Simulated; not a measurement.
A set of 12 reactions (substitution), with CCSD(T)/CBS values in kJ/mol:

```tsv
reaction	ΔE
`C[O][Sc]([OH])[Cl]` + `C=C(O)S` → `C=C(O)SC` + `[OH][Sc]([OH])[Cl]`	-46.4
`NCCC=O` + `BNC` → `BN(C)CN` + `CC=O`	5.5
`CB[Te]C` + `C[SiH](N)S` → `CN[SiH](C)S` + `CB[TeH]`	52.7
`OC(F)C1C=C1` + HCl → `OC(F)Cl` + `C1=CC1`	37.8
`CCC(C)CC(C)C` + HCl → `CCC(C)Cl` + `CC(C)C`	5.0
`BCBr` + `N[SiH3]` → `BCN[SiH3]` + HBr	44.5
`CC(=S)C(C)F` + `C=N` → `C=NC(C)=S` + `CCF`	-4.5
`C#CCO` + `O=CO` → `C#COC=O` + CH₃OH	104.7
`O/C=C/[SiH3]` + HBr → `[SiH3]/C=C/Br` + H₂O	-6.6
`CC(C)CF` + `FCSS` → `CSSCF` + `CCCF`	-0.1
`CC[BH][AlH][CH3]` + `S[SiH2]Cl` → `CCS[SiH2]Cl` + `[BH2][AlH][CH3]`	37.2
`Cc1ccccc1` + `O[SiH](F)S[SiH2]Cl` → `CO[SiH](F)S[SiH2]Cl` + `c1ccccc1`	65.6
```

Gas-phase electronic energies from the program, PBE0-D4/def2-TZVP geometries. CBS: MP2 limit from def2 TZ/QZ plus the TZ coupled-cluster correction, frozen cores. Small cases extrapolate CCSD(T) itself. Double bonds are as drawn, so ΔE can hold a change between cis and trans. Functionals use def2-TZVPP. B3LYP here is the variant with VWN-RPA as its local correlation; programs differ in this. Elements past krypton have def2 core potentials. For Br, Sc, Te outer-core shells are correlated without core-valence functions, which leaves a few kJ/mol of doubt a bond. Scalar relativity is left out up to krypton. One conformer a species, not always the lowest. Close contacts that the SMILES don't draw, and that count in the energies: Br···B 2.32 Å in `BCBr`.

(1) Give the mean, mean absolute and largest difference (level minus CCSD(T)/CBS, kJ/mol) for: r2SCAN-D4, PBE0-D4, B3LYP-D4, ωB97X-V, ωB97M-V, r2SCAN, PBE0, B3LYP, HF/def2-TZVPP, CCSD/def2-TZVPP, HF/def2-QZVPP, MP2/def2-QZVPP, SCS-MP2/def2-QZVPP, HF/CBS(def2). (An estimate is asked.)

The largest T1 diagnostic in the set is 0.017, for `C=NC(C)=S` (customary mark 0.02).

CCSD(T)/CBS is a level of theory with its own doubt, and the functionals carry their triple-zeta basis error, so these figures describe this set and don't rank the functionals.

Answers

(1) The calculation gave: 
```csv
level,mean,mean absolute,largest
r2SCAN-D4,-2.5,6.0,13.9
PBE0-D4,-2.4,5.3,-12.0
B3LYP-D4,-4.5,7.3,-13.7
ωB97X-V,-2.3,5.4,14.6
ωB97M-V,-1.1,3.6,12.4
r2SCAN,-2.7,6.6,-14.4
PBE0,-2.7,6.7,-14.5
B3LYP,-4.8,9.9,-20.0
HF/def2-TZVPP,-3.9,10.8,20.5
CCSD/def2-TZVPP,0.7,3.4,-8.0
HF/def2-QZVPP,-4.0,11.1,-20.9
MP2/def2-QZVPP,0.2,3.2,7.0
SCS-MP2/def2-QZVPP,-1.1,1.3,-3.7
HF/CBS(def2),-4.1,11.1,-21.0
```

Wall times of runs on species here (2 to 26 atoms): PBE0-D4/def2-TZVPP single point (46 runs), 0.2 to 8.5 s each on 2 to 6 threads, plus one NVIDIA H100 GPU for 5 of the runs; B97M-V/def2-TZVPP single point (34 runs), 0.55 to 13 s each on 2 to 6 threads, plus one NVIDIA H100 GPU for 2 of the runs; MP2/def2-QZVPP single point (35 runs), 4.6 to 42 s each on 2 to 6 threads, plus one NVIDIA H100 GPU for 5 of the runs; PBE0-D4/def2-TZVP vibrational analysis (31 runs), 0.8 s to 4.4 min each on 2 to 4 threads, plus one NVIDIA H100 GPU for one of the runs. They ran on various AMD EPYC, Arm Neoverse and Intel Xeon processors (where recorded). Some hosts and some GPUs were shared with other jobs. The program was a development build.
